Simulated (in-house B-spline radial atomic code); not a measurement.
## The radon ion Rn⁺: [Xe] 4f14 5d10 6s2 6p4 8g1 (an excited or competing configuration)

All numbers are computed (Dirac-Hartree-Fock, average of configuration; Fermi nucleus of rms radius 5.6915 fm) with an all-electron radial atomic-structure program (B-spline basis), not measured.

Effective charges: Z_r = [3n² - l(l+1)]/(2<r>) from the radius, Z_e = n√(-2ε) from the energy, and Slater's rules. Values are occupation-weighted means over j. An effective charge above Z reflects the relativistic contraction of the inner shells.

| shell | electrons | ε (eV) | <r> (bohr) | Z_r | Z_e | Slater |
| --- | --- | --- | --- | --- | --- | --- |
| 1s | 2 | -99099 | 0.01504 | 99.71 | 85.34 | 85.70 |
| 2s | 2 | -18218 | 0.0625 | 96.00 | 73.19 | 81.85 |
| 2p | 6 | -15662 | 0.05735 | 87.18 | 67.86 | 81.85 |
| 3s | 2 | -4559 | 0.1623 | 83.17 | 54.92 | 74.75 |
| 3p | 6 | -3814 | 0.1645 | 75.97 | 50.23 | 74.75 |
| 3d | 10 | -3003.9 | 0.1507 | 69.68 | 44.58 | 64.85 |
| 4s | 2 | -1143.5 | 0.3562 | 67.37 | 36.67 | 58.25 |
| 4p | 6 | -892.39 | 0.3789 | 60.71 | 32.39 | 58.25 |
| 4d | 10 | -587.52 | 0.3977 | 52.81 | 26.29 | 46.85 |
| 4f | 14 | -265.32 | 0.4065 | 44.28 | 17.66 | 35.45 |
| 5s | 2 | -247.99 | 0.7757 | 48.34 | 21.35 | 28.35 |
| 5p | 6 | -171.14 | 0.8714 | 41.89 | 17.73 | 28.35 |
| 5d | 10 | -75.797 | 1.071 | 32.21 | 11.80 | 14.85 |
| 6s | 2 | -45.928 | 1.844 | 29.28 | 11.02 | 8.95 |
| 6p | 4 | -28.729 | 2.247 | 23.59 | 8.72 | 8.95 |
| 8g | 1 | -0.85082 | 42.96 | 2.00 | 2.00 | - |

The least bound orbital is 8g7/2 at -0.8508 eV, and it is also the most diffuse (<r> = 42.97 bohr).

Spin-orbit splittings of the orbital energies (j = l + 1/2 above j = l - 1/2 when positive): 2p 2755 eV, 3p 630.3 eV, 3d 130.8 eV, 4p 160.5 eV, 4d 30.18 eV, 4f 7.228 eV, 5p 33.53 eV, 5d 4.689 eV, 6p 4.701 eV, 8g -3.303e-05 eV.

For the 1s electron the small component carries 10.9 % of the norm, the zero-frequency Breit interaction raises the level by 404.2 eV, self-energy by 267.8 eV, and vacuum polarisation lowers it by 60.72 eV.

The run behind this took 6.2 s of wall time on one thread (processor not recorded).
